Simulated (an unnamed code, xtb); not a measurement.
Two structures of CH3BClMg−

Structure a is a singlet given by its coordinates and structure b is a singlet given by its coordinates. Both are isolated ions in the gas phase, relaxed with PBE-D3(BJ)/def2-SVPD.

a (Å):

```xyz
7

C    -1.1766    0.2712    2.3480
B    -1.1149    1.7296    2.4558
Cl   -5.2157    3.4639    1.2302
Mg   -3.0734    2.7059    1.8794
H    -0.1356    2.3792    2.8125
H    -2.0499   -0.3261    2.0289
H    -0.3035   -0.3735    2.5923
```

Close contacts (Å): C1–B2 1.46, B2–Mg4 2.26, Cl3–Mg4 2.36, C1–H6 1.11, C1–H7 1.11, B2–H5 1.23.

b (Å):

```tsv
atom	x (Å)	y (Å)	z (Å)
C	-2.0276	2.0900	2.3564
B	-1.4935	1.0756	1.4413
Cl	0.1024	0.1935	1.8099
Mg	-3.2416	0.6419	3.9853
H	-2.0388	0.6304	0.4460
H	-1.4464	2.5227	3.1922
H	-2.9322	2.6722	2.0987
```

Close contacts (Å): C1–B2 1.47, C1–Mg4 2.49, B2–Cl3 1.86, C1–H6 1.11, C1–H7 1.11, B2–H5 1.22.

**Question.** Which of the two would you expect CCSD(T)/def2-SVPD + ΔMP2/def2-TZVPPD electronic energies to favour?

**Answer.** Not settled: CCSD(T)/def2-SVPD + ΔMP2/def2-TZVPPD gives E(b) − E(a) = −1.21 kcal/mol, but this leans on the basis-set step: CCSD(T) alone gives +0.02 kcal/mol.

Level by level:

```csv
level,geometry,E(b) − E(a) (kcal/mol),departure from the last row (kcal/mol),"job, with rough time for the two"
PBE-D3(BJ)/def2-SVPD,PBE-D3(BJ)/def2-SVPD,+2.00,+3.21,"optimisation, 32 s"
HF/def2-SVPD,PBE-D3(BJ)/def2-SVPD,−3.48,−2.27,part of the CCSD(T) run
MP2/def2-SVPD,PBE-D3(BJ)/def2-SVPD,+2.08,+3.29,part of the CCSD(T) run
CCSD(T)/def2-SVPD,PBE-D3(BJ)/def2-SVPD,+0.02,+1.23,single point
CCSD(T)/def2-SVPD + ΔMP2/def2-TZVPPD,PBE-D3(BJ)/def2-SVPD,−1.21,,"single point, 31 s"
```

PBE-D3(BJ)/def2-SVPD, MP2/def2-SVPD put the two in the other order. CCSD(T)/def2-SVPD finds them nearly level. The largest departure from CCSD(T)/def2-SVPD + ΔMP2/def2-TZVPPD is that of MP2/def2-SVPD, 3.29 kcal/mol. Levels run at GFN2-xTB geometries aren't shown. The last row adds to CCSD(T) the change of the MP2 difference between the two basis sets, here −1.23 kcal/mol.

With harmonic frequencies from PBE-D3(BJ)/def2-SVPD (ideal gas, rigid rotor, one conformer each, 298.15 K, 1 atm): on the last row, ΔE + ΔZPE = −0.14 kcal/mol. A mode under 50 cm⁻¹ makes harmonic enthalpies and free energies unreliable, so none is given.

The correlated steps freeze 8 core orbitals; the last core shell of Mg is correlated, in a basis made for valence electrons. Codes used: unnamed code; the last row on 2 threads of Arm Neoverse V1 on a shared host.
